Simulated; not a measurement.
Consider the substitution at a C–Al bond: `[AlH2][CH2][CH2][GeH3]` + NH₃ → `NC[CH2][GeH3]` + `[AlH3]`.

Computed with an electronic-structure code on PBE0-D4/def2-TZVP structures; ΔE is electronic, products minus reactants. CCSD(T)/CBS adds triple-zeta CCSD(T) − MP2 to the extrapolated MP2 energy (def2 sets, frozen cores). This one scheme is used for every species. DFT in def2-TZVPP. B3LYP here is the variant with VWN-RPA as its local correlation; programs differ in this. For Ge outer-core shells are correlated without core-valence functions, which leaves a few kJ/mol of doubt a bond. Scalar relativity is left out up to krypton. One conformer a species, not always the lowest.

`[AlH2][CH2][CH2][GeH3]`:

Z-matrix (Å, degrees):
```
C
C 1 1.531
Al 1 1.962 2 116.0
H 1 1.099 2 110.6 3 -122.7
H 1 1.099 2 110.7 3 122.8
Ge 2 1.963 1 113.0 3 -179.9
H 2 1.094 1 111.2 3 58.8
H 2 1.094 1 111.2 3 -58.7
H 3 1.591 1 120.1 2 179.4
H 3 1.591 1 120.2 2 -0.6
H 6 1.541 2 109.5 1 -59.1
H 6 1.542 2 112.2 1 -179.9
H 6 1.541 2 109.5 1 59.3
```

NH₃:

```xyz
4

N    -0.135   -0.193   -0.155
H    -0.316   -0.311    0.835
H     0.869   -0.244   -0.281
H    -0.418    0.748   -0.399
```

`NC[CH2][GeH3]`:

```xyz
13

N    -1.023   -1.821   -0.735
C     0.052   -0.902   -0.389
C    -0.513    0.401    0.144
Ge    0.863    1.739    0.539
H    -0.650   -2.683   -1.114
H    -1.552   -2.068    0.094
H     0.624   -0.705   -1.302
H     0.766   -1.314    0.342
H    -1.214    0.823   -0.581
H    -1.077    0.223    1.066
H     0.217    3.040    1.045
H     1.828    1.217    1.621
H     1.680    2.050   -0.729
```

`[AlH3]`:

Cartesian coordinates in Å:
```
Al 0.000 0.000 0.000
H -1.438 0.668 -0.032
H 0.364 -1.148 -1.031
H 1.074 0.480 1.063
```

```csv
level,ΔE (kcal/mol)
PBE-D4,15.3
ωB97M-V,14.7
r2SCAN,15.4
PBE0,14.5
B3LYP,14.0
CCSD(T)/def2-TZVPP,14.3
MP2/def2-QZVPP,15.9
CCSD/CBS(def2),14.6
```

(1) What does CCSD(T)/CBS give? (An estimate is asked.)

Largest T1 diagnostic among the species: 0.011.

Answers

(1) Computed: +15.1 kcal/mol. The listed levels differ from it by 0.2, -0.4, 0.3, -0.6, -1.1, -0.8, 0.8, -0.5 kcal/mol.

In def2-TZVPP, CCSD(T) changes the Hartree–Fock value by +3.5 kcal/mol (the triples alone add +0.4 kcal/mol) and MP2 changes it by +4.6 kcal/mol.

CCSD(T)/CBS has its own doubt, a few kJ/mol and more with outer-core shells, so smaller differences from it don't rank the levels.

Wall times of runs on species here (4 to 13 atoms): B97M-V/def2-TZVPP single point (2 runs), 1 to 1.2 s each on 2 threads; PBE-D4/def2-TZVPP single point (4 runs), 0.4 to 3.3 s each on 2 to 4 threads; wB97M-V/def2-TZVPP single point (4 runs), 1.4 to 16 s each on 2 to 4 threads; CCSD(T)/def2-QZVPP single point (2 runs), 4.9 to 10 s each on 2 threads; PBE0-D4/def2-TZVP relaxation (4 runs), 1.1 to 60 s each on 2 to 4 threads; CCSD(T)/def2-TZVPP single point (4 runs), 0.85 s to 4.8 min each on 2 to 4 threads. They ran on various AMD EPYC and Arm Neoverse processors (where recorded). Some hosts were shared, and the program was a development build.
